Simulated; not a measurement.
`[GeH3][CH]1BOB1` + `O=CO` → `O=C[O][GeH3]` + `B1CBO1` at 298.15 K and 1 bar (ligand exchange at a Ge–C bond).

Isolated molecules relaxed with PBE0-D4/def2-TZVP; ΔE leaves out vibrations. CCSD(T)/CBS adds triple-zeta CCSD(T) − MP2 to the extrapolated MP2 energy (def2 sets, frozen cores). This one scheme is used for every species. For Ge outer-core shells are correlated without core-valence functions, which leaves a few kJ/mol of doubt a bond. Scalar relativity is left out up to krypton. One conformer a species, not always the lowest.

```tsv
species	CCSD(T)/CBS energy (Eh)	H − E (kJ/mol)	S (J/(mol·K))
`[GeH3][CH]1BOB1`	-2242.59154	204.0	338.5
`O=CO`	-189.60296	100.2	248.1
`O=C[O][GeH3]`	-2266.92775	141.6	312.8
`B1CBO1`	-165.27505	159.5	269.4
```

H − E and S are ideal-gas, rigid-rotor, harmonic terms from PBE0-D4/def2-TZVP, for one conformer and one mirror image of each species. 1 Eh = 2625.50 kJ/mol, R = 8.31446 J/(mol·K).

Question: By hand: ΔE, ΔH, ΔS and ΔG.

Answer: ΔE = (-2266.92775) + (-165.27505) − (-2242.59154) − (-189.60296) = -0.00830 Eh = -21.8 kJ/mol. Δ(H − E) = 141.6 + 159.5 − 204.0 − 100.2 = -3.1, so ΔH = -24.9 kJ/mol. ΔS = 312.8 + 269.4 − 338.5 − 248.1 = -4.4 J/(mol·K). ΔG = -24.9 − 298.15 × (-4.4)/1000 = -23.6 kJ/mol.

Question: By hand: the equilibrium constant, and the temperature at which ΔG would vanish if ΔH and ΔS stayed fixed.

Answer: log₁₀ K = −ΔG/(RT ln 10) = 4.1. ΔG = 0 at ΔH/ΔS = 5659 K, far beyond where these terms or the molecules hold.

The number of gas molecules stays the same, so ΔS is small and ΔH decides. A doubt of 5 kJ/mol in ΔE shifts log₁₀ K by 0.9 here. Other conformers and mirror images would add mixing entropy, several J/(mol·K) or more a flexible species. These are equilibria of isolated gas molecules and say nothing of rates. Largest T1 diagnostic: 0.016 (customary marks: 0.02 for closed shells, 0.045 for open ones).

Wall times of runs on species here (5 to 11 atoms): PBE0-D4/def2-TZVP relaxation (4 runs), 11 to 21 s each; PBE0-D4/def2-TZVP vibrational analysis (4 runs), 45 to 98 s each. They ran on 2 to 4 threads of various AMD EPYC, Arm Neoverse and Intel Xeon processors. The hosts were shared, so the times are rough. The program was a development build.
